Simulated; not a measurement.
Geometry optimisation, DFT r2SCAN-D3(BJ), scalar-relativistic, plane waves, PAW.

The input (input.yaml):

```yaml
crystal:
  lattice:
    - [0.0, 5.43, 5.43]
    - [5.43, 0.0, 5.43]
    - [5.43, 5.43, 0.0]
  atoms:
    - { symbol: Si, position: [0.0, 0.0, 0.0] }
    - { symbol: Si, position: [0.125, 0.125, 0.125] }
    - { symbol: Si, position: [0.0, 0.0, 0.5] }
    - { symbol: Si, position: [0.125, 0.125, 0.625] }
    - { symbol: Si, position: [0.0, 0.5, 0.0] }
    - { symbol: Si, position: [0.125, 0.625, 0.125] }
    - { symbol: Si, position: [0.0, 0.5, 0.5] }
    - { symbol: Si, position: [0.125, 0.625, 0.625] }
    - { symbol: Si, position: [0.5, 0.0, 0.0] }
    - { symbol: Si, position: [0.625, 0.125, 0.125] }
    - { symbol: Si, position: [0.5, 0.0, 0.5] }
    - { symbol: Si, position: [0.625, 0.125, 0.625] }
    - { symbol: Si, position: [0.5, 0.5, 0.0] }
    - { symbol: Si, position: [0.625, 0.625, 0.125] }
    - { symbol: Si, position: [0.5, 0.5, 0.5] }
    - { symbol: Si, position: [0.625, 0.625, 0.625] }
    - { symbol: F, position: [0.87109513, 0.37918406, 0.38085193] }
total_charge: -1
basis:
  ecutwfc: 500.0
kpoints:
  mp_grid: { grid: [2, 2, 2] }
hamiltonian:
  xc: r2scan
  dispersion: d3bj
  pseudopotentials: { kind: paw, paw: { folder: soft_1 } }
scf:
  occupations: { method: gaussian, width: 0.05 }
  lower_state_search: "off"
relax:
  f_tol: 0.03
  max_steps: 60
  adjacent_minimum: "off"
output:
  write_density: true
  write_potential: true
  elf: true
  volumetric_format: npy
```

Command:

```bash
$ dft run input.yaml --threads 2 --pin off --max-ram 5120MiB --backend cpu --events-out ev --progress --plain --runs-dir out
```

Q: Where does it end, and by what steps?

A: The run converged. Limits of this set-up: a small cell, in which the defect meets its images, charged cell in a uniform background, uncorrected. After 3 steps the energy has fallen by 0.027 eV; F17 moved furthest, 0.05 Å.

| step | energy less start (eV) | largest force component (eV/Å) | accepted |
| --- | --- | --- | --- |
| 0 | 0.0000 | 0.261 | yes |
| 1 | -0.0249 | 0.065 | yes |
| 2 | -0.0262 | 0.032 | yes |
| 3 | -0.0268 | 0.002 | yes |

```xyz
17
Lattice="0.0000 5.4300 5.4300 5.4300 0.0000 5.4300 5.4300 5.4300 0.0000" Properties=species:S:1:pos:R:3
Si -0.008 0.013 0.012
Si 1.350 1.358 1.358
Si 2.714 2.720 -0.004
Si 4.076 4.084 1.357
Si 2.714 -0.003 2.719
Si 4.076 1.358 4.084
Si 5.436 2.718 2.718
Si 6.789 4.073 4.072
Si -0.008 2.704 2.703
Si 1.361 4.073 4.073
Si 2.731 5.443 2.703
Si 4.076 6.789 4.062
Si 2.731 2.704 5.442
Si 4.076 4.062 6.788
Si 5.436 5.427 5.427
Si 6.802 6.788 6.787
F 4.077 6.789 6.788
```

Whether the end is a true minimum wasn't checked by a vibrational analysis.

Run time: 120 s on 2 threads of Arm Neoverse V1, with other jobs on the host, peak memory 1.6 GiB.
